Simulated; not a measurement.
Species: C₂H₄O, SMILES `[CH2]O[CH2]` (charge 0, multiplicity 3).

### Question
Give a relaxed geometry from B3LYP-D3(BJ)/def2-TZVP.

### Answer
This is not unique; one that fits is the end point of this relaxation (other conformers can exist; outside a Z-matrix the atoms follow the SMILES, hydrogens last).
Z-matrix (Å, degrees):
```
O
C 1 1.3716
C 1 1.3717 2 115.34
H 2 1.0789 1 113.42 3 174.32
H 3 1.0789 1 113.42 2 174.71
H 2 1.0837 4 122.43 1 -150.66
H 3 1.0837 5 122.44 1 -150.63
```
